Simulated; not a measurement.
Lr84+, configuration [Ar] 3d1 (the NIST ground configuration).

Method: Dirac Kohn-Sham, exchange-only PBE, spin-unpolarised, spherical densities, finite nucleus; open shells fill j = l - 1/2 first; Fermi nuclear charge, rms radius 5.95 fm (estimated from 0.836 A^(1/3) + 0.57 fm); computed with a radial shooting solver on a logarithmic mesh with Libxc functionals.

Energy parts (hartree):
| part | energy |
|---|---|
| total | -28526.9669 |
| kinetic | 39949.0000 |
| electron-nucleus | -70705.6768 |
| Hartree | 2528.7273 |
| exchange | -299.0175 |

Orbitals (lengths in bohr, moments of r in powers of bohr; <r^-3> diverges for s and p1/2; r(90%) holds 90 % of the orbital's charge):
orbital,occ.,eigenvalue (hartree),r(90%),<1/r>,<r^-3>
1s1/2,2,-5920.357,0.0215,152.6,-
2s1/2,2,-1381.007,0.0747,39.99,-
2p1/2,2,-1350.672,0.0638,40.08,-
2p3/2,4,-1096.330,0.0791,26.22,54670
3s1/2,2,-537.2431,0.174,15.14,-
3p1/2,2,-525.3411,0.165,15.08,-
3p3/2,4,-457.3824,0.189,11.28,16380
3d3/2,1,-442.0557,0.165,11.12,3010
3d5/2,0,-428.4920,0.171,10.46,2155

The highest occupied level is 3d3/2 at -12028.9 eV. The density falls to 0.001 e/bohr^3 at r = 0.42 bohr. The electron density at the nucleus is 1.56e+07 e/bohr^3. Summed over all electrons, <r^2> = 0.1689 bohr^2, which gives a Langevin (diamagnetic) susceptibility term of -0.134 x 10^-6 cm^3/mol. For comparison, the ionisation energy in NIST's Atomic Spectra Database is 12120 eV (theoretical). In exact Kohn-Sham theory the highest level is minus the ionisation energy, but local and semilocal functionals leave it too shallow, through self-interaction and a potential that decays too fast; potentials with the right tail come closer.

Beside tabulated values, note that spin-unpolarised runs miss the spin-polarisation part of the exchange energy of open shells.

Cost: the run behind this took 0.05 s of wall time on one thread (processor not recorded).
